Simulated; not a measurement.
Reactions of CH$_{5}$FOSSi (`CO[SiH](F)S`).

Computed with an electronic-structure code on PBE0-D4/def2-TZVP structures; ΔE is electronic, products minus reactants. CBS: MP2 limit from def2 TZ/QZ plus the TZ coupled-cluster correction, frozen cores. This one scheme is used for every species, atoms too. DFT in def2-TZVPP. No spin–orbit coupling; open shells (•) take unrestricted orbitals. Spin–orbit coupling would lower the free atoms: a little for C, F, O, S, Si. Each species was taken in one conformer, which may not be the lowest.

```tsv
reaction	PBE-D4 (eV)	HF/CBS(def2) (eV)	CCSD(T)/CBS(def2) (eV)
`CO[SiH](F)S` → `OC(F)[SiH2]S`	2.86	3.55	3.26
`CO[SiH](F)S` + `S[SiH2]Cl` → `CO[SiH](F)S[SiH2]Cl` + H₂S	-0.10	-0.02	-0.11
`CO[SiH](F)S` → `OC(F)S[SiH3]`	3.10	3.72	3.49
`CO[SiH](F)S` + H₂S → `F[SiH](S)S` + CH₃OH	0.37	0.70	0.52
`CO[SiH](F)S` → `OC(S)[SiH2]F`	2.12	2.54	2.30
`CO[SiH](F)S` → C• + F• + 5 H• + O• + S• + Si•	39.08	28.33	38.79
`CO[SiH](F)S` + HCl → `CO[SiH](S)Cl` + H–F	0.38	0.67	0.45
`CO[SiH](F)S` + NH₃ → `N[SiH](F)S` + CH₃OH	0.36	0.44	0.41
`CO[SiH](F)S` → `O[SiH](F)CS`	0.17	0.34	0.16
`CO[SiH](F)S` + `BBCC` → `C[SiH](F)S` + `BBCOC`	1.23	1.50	1.42
```

Largest T1 diagnostic: 0.012, for `OC(F)[SiH2]S`.

Wall-clock times of runs on species here: PBE0-D4/def2-TZVP vibrational analysis (13 runs), 1.2 s to 2.7 min each. They ran on 2 to 4 threads of various AMD EPYC, Arm Neoverse and Intel Xeon processors (where recorded), plus one NVIDIA H100 GPU for one of the runs. Some shared hosts and GPUs; development build.
